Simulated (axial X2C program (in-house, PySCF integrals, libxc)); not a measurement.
## RgCl: from Re and ωe to a spectrum

A bond curve at the CCSD(T) level, with spin–orbit coupling, was computed with an in-house all-electron X2C program for linear molecules (integrals from PySCF) (basis Rg dyall-cv3z [14s16p12d8f4g], Cl dyall-av3z [9s8p3d2f] (cores contracted in-house)) for the state Ω = 0 (closed shell). Its fit gives Re = 2.2179 Å, ωe = 403.2 cm⁻¹, ωexe = 1.78 cm⁻¹ and αe = 5.368e-04 cm⁻¹; the masses are 282.0000 and 34.9689 u. Two-component means X2C with spin–orbit coupling and atomic mean-field Coulomb and Gaunt terms.

Correlated methods: 18 electrons correlated (number of frozen shells: Rg 6 s, 5 p, 3 d, 2 f; Cl 2 s, 1 p), 312 virtual spin orbitals or spinors in MP2, 110 natural virtuals in coupled cluster.

Find the reduced mass, Be and the force constant.

From the CCSD(T) values: μ = 31.1110 u. Be = 16.8576/(μ Re²) = 0.1102 cm⁻¹. k = 5.8918×10⁻⁷ μ ωe² = 2.98 mdyn/Å.

Where do the fundamental and the first overtone lie?

ν(1←0) = ωe − 2ωexe = 399.6 cm⁻¹; ν(2←0) = 2ωe − 6ωexe = 795.7 cm⁻¹.

Estimate the centrifugal constant by the Kratzer relation.

D = 4Be³/ωe² = 3.29e-08 cm⁻¹.

Give B0, the J = 1←0 line in GHz and the most populated J at 300 K (kT = 208.5 cm⁻¹).

B0 = Be − αe/2 = 0.1099 cm⁻¹; 2B0 = 6.589 GHz; J(max) ≈ √(kT/2B0) − 1/2 = 30.3, so J = 30.

A Morse curve ties αe to the other constants (Pekeris). How well does that hold?

αe(Morse) = 6Be²/ωe × (√(ωexe/Be) − 1) = 5.453e-04 cm⁻¹; the CCSD(T) curve gives 5.368e-04 cm⁻¹, a ratio of 1.02.

Occupations by symmetry block were frozen at the best pattern of an incomplete PBE0 search. Coupled cluster ran in a truncated set of natural virtual spinors; the MP2 energy of the rest was added. (T) has no such correction and the atoms are truncated less, which lowers De at CCSD(T) by a hundredth of an eV or more. Other states lie close and PBE0, whose exact exchange favours high spin, may order them wrongly; the determinant shown need not be the ground state. The nearest other 2c determinant of the search, Ω = 2, lies 0.51 eV up at the distance of the search.

Cost: the run behind this (2 atoms in its input) needed 4.1 min of wall time on one thread of Intel Xeon at 2.3 GHz. The host was shared with other jobs, which can slow a run.
